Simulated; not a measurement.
An input meant for SiH2Me(NHtBu) (C₅H₁₅NSi) (charge 0, singlet; atoms displaced at random, 0.15 Å in each coordinate).

```yaml
crystal:
  periodic: [false, false, false]
  atoms:
    - {symbol: Si, position_ang: [0.230930, 1.841327, 0.470607]}
    - {symbol: H, position_ang: [-0.366951, 1.839736, 1.908665]}
    - {symbol: H, position_ang: [1.407356, 1.983738, 0.973248]}
    - {symbol: C, position_ang: [-0.469870, 3.143687, -0.462219]}
    - {symbol: H, position_ang: [0.145697, 4.061297, 0.007477]}
    - {symbol: H, position_ang: [-1.283128, 3.448268, -0.382242]}
    - {symbol: H, position_ang: [0.123058, 3.245173, -1.595496]}
    - {symbol: N, position_ang: [-0.157777, 0.164784, -0.008838]}
    - {symbol: C, position_ang: [-0.081507, -0.884796, 0.259750]}
    - {symbol: C, position_ang: [0.012055, -1.145212, 1.340761]}
    - {symbol: C, position_ang: [-1.409376, -1.997880, -0.924213]}
    - {symbol: C, position_ang: [1.231111, -1.302976, -0.762447]}
    - {symbol: H, position_ang: [-0.537103, 0.655603, -1.358349]}
    - {symbol: H, position_ang: [0.695578, -2.024232, 1.578251]}
    - {symbol: H, position_ang: [0.964514, -0.333863, 2.024423]}
    - {symbol: H, position_ang: [-1.096914, -0.832688, 2.157778]}
    - {symbol: H, position_ang: [-2.113218, -1.463631, -0.224602]}
    - {symbol: H, position_ang: [-1.045753, -2.838097, -0.265295]}
    - {symbol: H, position_ang: [-1.200266, -1.978978, -1.685596]}
    - {symbol: H, position_ang: [1.785250, -1.006050, -0.201425]}
    - {symbol: H, position_ang: [1.408973, -1.194105, -2.014981]}
    - {symbol: H, position_ang: [1.436282, -2.290452, -0.309330]}
basis:
  gaussian: {orbitals: aug-cc-pVDZ, fitting: {mean_field: def2-universal-jkfit}}
total_charge: 4
magnetization: {spin_polarized: true, initial_magnetization: 0}
hamiltonian: {xc: {name: PBE0}, dispersion: d3bj}
output: {forces: true}
```

```sh
$ dft run in.yaml --threads 2 --pin off --events-out ev --progress --plain --max-ram 20480MiB --backend cuda --devices 0, --max-vram 18GiB
```

Shortened log:

```
Functional definition: PBE0
850 factors; integrals over basis functions are off by at most 3.2e-1 eV
mean field evaluation 1: about -14572.0991 eV, gradient 1.5e2 eV
mean field evaluation 2: about -12975.1707 eV, gradient 3.6e2 eV
mean field evaluation 4: about -14196.5543 eV, gradient 2.1e2 eV
mean field evaluation 8: about -14699.9424 eV, gradient 9.6e0 eV
mean field evaluation 16: about -14700.5204 eV, gradient 2.4e-2 eV
mean field evaluation 32: about -14700.8336 eV, gradient 1.0e0 eV
mean field -14700.84945854 eV, -540.2462530075 hartree, gradient 2.3e-5 eV, S^2 0.819030; 8 other end points of the search recorded, 0 dependent functions left out
reference -14700.84954000 eV, -540.2462560011 hartree; 31, 31 occupied and 269, 269 virtual orbitals, 850 factors
Total energy: -14701.38720022 eV, -540.2660146501 hartree
Atom 0 at     0.230930     1.841327     0.470607 Å, force    -3.297481     1.119029    -1.966519 eV/Å
Atom 1 at    -0.366951     1.839736     1.908665 Å, force    -1.111753     0.145125     1.130376 eV/Å
Atom 2 at     1.407356     1.983738     0.973248 Å, force     6.016098    -0.204555     1.977652 eV/Å
Atom 3 at    -0.469870     3.143687    -0.462219 Å, force    15.561707    -1.297232    -2.253362 eV/Å
Atom 4 at     0.145697     4.061297     0.007477 Å, force    -0.722320    -1.317527    -0.394513 eV/Å
Atom 5 at    -1.283128     3.448268    -0.382242 Å, force   -14.921344     4.859031     0.382539 eV/Å
Atom 6 at     0.123058     3.245173    -1.595496 Å, force    -1.175541    -0.436484     1.676258 eV/Å
Atom 7 at    -0.157777     0.164784    -0.008838 Å, force    -3.937733    26.754114   -14.823194 eV/Å
Atom 8 at    -0.081507    -0.884796     0.259750 Å, force     0.566763   -12.948535   -18.672118 eV/Å
Atom 9 at     0.012055    -1.145212     1.340761 Å, force     2.795103    -9.375845    33.379696 eV/Å
Atom 10 at    -1.409376    -1.997880    -0.924213 Å, force    -7.998849    -3.381465    29.632286 eV/Å
Atom 11 at     1.231111    -1.302976    -0.762447 Å, force    -9.621212    -8.151424   -15.139913 eV/Å
Atom 12 at    -0.537103     0.655603    -1.358349 Å, force     0.603349    -1.491671     3.045909 eV/Å
Atom 13 at     0.695578    -2.024232     1.578251 Å, force    -1.435786    -0.010421     0.939946 eV/Å
Atom 14 at     0.964514    -0.333863     2.024423 Å, force    -2.071253    -1.573907    -0.711598 eV/Å
Atom 15 at    -1.096914    -0.832688     2.157778 Å, force     3.121437    -1.333383    -1.677237 eV/Å
Atom 16 at    -2.113218    -1.463631    -0.224602 Å, force    -0.168099     0.187407    -1.820198 eV/Å
Atom 17 at    -1.045753    -2.838097    -0.265295 Å, force    -0.352477    -0.208853    -1.350270 eV/Å
Atom 18 at    -1.200266    -1.978978    -1.685596 Å, force     7.070674     1.416975   -27.258367 eV/Å
Atom 19 at     1.785250    -1.006050    -0.201425 Å, force    13.212893     9.018358    11.387506 eV/Å
Atom 20 at     1.408973    -1.194105    -2.014981 Å, force    -0.937287    -0.031859     3.444775 eV/Å
Atom 21 at     1.436282    -2.290452    -0.309330 Å, force    -1.196892    -1.736877    -0.929654 eV/Å
Dipole moment:    -0.185534    -0.474948    -0.128936 e Å
```

In this input the charge is far from what the species holds (4 typed, 0 meant). The run converged. The result belongs to that input, not to the species as meant.

The unrestricted singlet has broken spin symmetry (⟨S²⟩ up to 0.82).

Cost: the run behind this (22 atoms in its input) needed 7.5 s of wall time on one NVIDIA H100 GPU, with 2 threads of AMD EPYC 7R13. The host and GPU were shared with other jobs. The program was a development build.
